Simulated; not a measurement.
W4+, 70 electrons, occupied as [Kr] 4d10 4f14 5s2 5p5 5d2 6d1 (not the ground configuration). Calculated with a radial shooting solver on a logarithmic mesh with Libxc functionals: scalar-relativistic Kohn-Sham, SOGGA, spin-unpolarised, spherical densities, finite nucleus; Fermi nuclear charge, rms radius 5.3658 fm.

Unscreened Slater integrals over Kohn-Sham orbitals (eV).

\begin{tabular}{lr}
integral & value \\ \hline
F0(6d,6d) & 6.5692 \\
F2(6d,6d) & 3.5966 \\
F4(6d,6d) & 2.4933 \\
F0(6d,5d) & 8.1964 \\
F2(6d,5d) & 2.3225 \\
F4(6d,5d) & 1.1231 \\
G0(6d,5d) & 0.54871 \\
G2(6d,5d) & 0.73799 \\
G4(6d,5d) & 0.62222 \\
F0(6d,4f) & 8.9382 \\
F2(6d,4f) & 1.0188 \\
F4(6d,4f) & 0.43958 \\
G1(6d,4f) & 0.30453 \\
G3(6d,4f) & 0.30104 \\
G5(6d,4f) & 0.24499 \\
F0(6d,5p) & 8.4920 \\
F2(6d,5p) & 1.9233 \\
G1(6d,5p) & 1.0802 \\
G3(6d,5p) & 0.77827 \\
F0(5d,5d) & 15.528 \\
F2(5d,5d) & 8.2730 \\
F4(5d,5d) & 5.5482 \\
F0(5d,4f) & 19.686 \\
F2(5d,4f) & 4.9820 \\
F4(5d,4f) & 2.4118 \\
G1(5d,4f) & 1.9307 \\
G3(5d,4f) & 1.7229 \\
G5(5d,4f) & 1.3538 \\
F0(5d,5p) & 17.386 \\
F2(5d,5p) & 8.8033 \\
G1(5d,5p) & 10.593 \\
G3(5d,5p) & 6.6097 \\
F0(4f,4f) & 41.712 \\
F2(4f,4f) & 20.193 \\
F4(4f,4f) & 12.744 \\
F6(4f,4f) & 9.1899 \\
F0(4f,5p) & 24.780 \\
F2(4f,5p) & 8.0588 \\
G2(4f,5p) & 3.5419 \\
G4(4f,5p) & 2.8772 \\
F0(5p,5p) & 20.367 \\
F2(5p,5p) & 11.054 \\
\end{tabular}

Derived for the open shells (J is the average intra-shell exchange parameter used in DFT+U). 5p: J = F2/5 = 2.211 eV. 5d: Racah B = F2/49 - 5 F4/441 = 0.1059 eV, C = 35 F4/441 = 0.4403 eV, C/B = 4.16, F4/F2 = 0.671, J = (F2 + F4)/14 = 0.9872 eV. 6d: Racah B = F2/49 - 5 F4/441 = 0.04513 eV, C = 35 F4/441 = 0.1979 eV, C/B = 4.38, F4/F2 = 0.693, J = (F2 + F4)/14 = 0.4350 eV.

Run time: the calculation behind this took 0.2 s of wall time on one thread (processor not recorded).
